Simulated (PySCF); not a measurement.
## How methods differ on the ionisation energy of Rf⁹¹⁺

Rf⁹¹⁺ [Ne] 3s2 3p1 (2P) → Rf⁹²⁺ [Ne] 3s2 (1S), as a difference of total energies. All numbers are calculated (PySCF 2.14, the non-relativistic Hamiltonian (point nucleus), in an even-tempered Gaussian basis (16 s from 36 bohr⁻², ratio 2.5; 10 p from 47 bohr⁻², ratio 2.5; 4 d from 180 bohr⁻², ratio 2.7; 4 f from 260 bohr⁻², ratio 2.7)). Correlated levels: outer shells: 1s2 frozen; virtual orbitals above 40 to 60 times the deepest correlated orbital energy dropped. The calculations carry no spin-orbit coupling.

```json
{"method": "UHF", "ionisation energy (eV)": "13452.9"}
{"method": "MP2 (outer shells)", "ionisation energy (eV)": "13452.2"}
{"method": "SCS-MP2 (outer shells)", "ionisation energy (eV)": "13451.7"}
{"method": "CCSD (outer shells)", "ionisation energy (eV)": "13451.2"}
{"method": "CCSD(T) (outer shells)", "ionisation energy (eV)": "13451.2"}
```

A first-order spin-orbit estimate (lowest level to lowest level, LS coupling) adds 572.5 eV.

The gap to the reference is mostly relativistic.

First order in ζ underestimates the shift of j = l − 1/2 levels at high Z.

For comparison: 16000 ± 300 eV (theoretical estimate listed by NIST; NIST Atomic Spectra Database, ionization energies).
